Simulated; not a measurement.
Reactions of BiCl₃, SMILES `[Cl][Bi]([Cl])[Cl]`.

Isolated molecules relaxed with PBE0-D4/def2-TZVP; ΔE leaves out vibrations. CCSD(T)/CBS adds triple-zeta CCSD(T) − MP2 to the extrapolated MP2 energy (def2 sets, frozen cores). This one scheme is used for every species. DFT in def2-TZVPP. Elements past krypton have def2 core potentials. For Bi, Ge, W outer-core shells are correlated without core-valence functions, which leaves a few kJ/mol of doubt a bond. Scalar relativity is left out up to krypton. One conformer a species, not always the lowest.

```csv
reaction,CCSD(T)/CBS(def2) (kJ/mol)
`[Cl][Bi]([Cl])[Cl]` + `[CH3][W](=[NH])(=[NH])[OH]` → `[CH3][Bi]([Cl])[Cl]` + `[NH]=[W](=[NH])([OH])[Cl]`,-33
`[Cl][Bi]([Cl])[Cl]` + CH₄ → `[CH3][Bi]([Cl])[Cl]` + HCl,107
`[Cl][Bi]([Cl])[Cl]` + CH₃OH → `C[O][Bi]([Cl])[Cl]` + HCl,52
`[Cl][Bi]([Cl])[Cl]` + `CC1CO1` → `[CH3][Bi]([Cl])[Cl]` + `ClC1CO1`,?
`[Cl][Bi]([Cl])[Cl]` + `C[O][GeH2][Cl]` → `C[O][Bi]([Cl])[Cl]` + `[Cl][GeH2][Cl]`,9
```

Task: Fill in the missing values. (An estimate is asked.)

Result: Computed: `[Cl][Bi]([Cl])[Cl]` + `CC1CO1` → `[CH3][Bi]([Cl])[Cl]` + `ClC1CO1`: +130.0 kJ/mol.

Largest T1 diagnostic: 0.020, for `[CH3][W](=[NH])(=[NH])[OH]`.

Wall-clock times of runs on species here (2 to 11 atoms): PBE0-D4/def2-TZVPP single point (12 runs), 0.2 to 6.5 s each; PBE0-D4/def2-TZVP vibrational analysis (12 runs), 1.5 s to 3.2 min each. They ran on 2 to 4 threads of various AMD EPYC, Arm Neoverse and Intel Xeon processors (where recorded). Some hosts were shared, so the times are rough. The program was a development build.
